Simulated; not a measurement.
`BC1(F)CC1` + H₂ → `BC1CC1` + H–F  (hydrogenolysis of a C–F bond)

Computed with an electronic-structure code on PBE0-D4/def2-TZVP structures; ΔE is electronic, products minus reactants. CCSD(T)/CBS adds triple-zeta CCSD(T) − MP2 to the extrapolated MP2 energy (def2 sets, frozen cores). This one scheme is used for every species. DFT in def2-TZVPP.

```csv
level,ΔE (kJ/mol),difference from CCSD(T)/CBS
BLYP-D4,-85.0,23.5
r2SCAN0-D4,-98.3,10.2
PBE-QIDH,-108.8,-0.3
PBE,-91.7,16.8
CAM-B3LYP,-92.7,15.8
MP2/def2-SVP,-99.8,8.7
CCSD/def2-SVP,-95.6,12.9
HF/def2-TZVPP,-105.7,2.8
MP2/CBS(def2),-116.9,-8.4
CCSD/CBS(def2),-111.0,-2.5
CCSD(T)/CBS,-108.5,0
```

(1) What do rigid-rotor, harmonic-oscillator terms from PBE0-D4/def2-TZVP frequencies (298.15 K, 1 bar) make of the CCSD(T)/CBS value? (An estimate is asked.)

Largest T1 diagnostic among the species: 0.011.

Results:

(1) The calculation gave: ΔZPE = +20.0 kJ/mol, ΔH = -90.1 kJ/mol, ΔS = 27 J/(mol·K), ΔG = -98.0 kJ/mol.

From PBE to PBE0 (25 % exact exchange), in def2-TZVPP and without D4, ΔE moves by −9.0 kJ/mol. At CCSD(T), def2-SVP lies +15.9 kJ/mol from the extrapolated value and def2-TZVPP +2.5 kJ/mol.

CCSD(T)/CBS has its own doubt, a few kJ/mol and more with outer-core shells, so smaller differences from it don't rank the levels.

Wall times of runs on species here (2 to 11 atoms): BLYP-D4/def2-TZVPP single point (4 runs), 0.1 to 2.7 s each; PBE0-D4/def2-TZVP vibrational analysis (4 runs), 0.15 s to 2.6 min each. They ran on 2 to 4 threads of Arm Neoverse V1 or Arm Neoverse V2 (where recorded). Some hosts were shared with other jobs. The program was a development build.
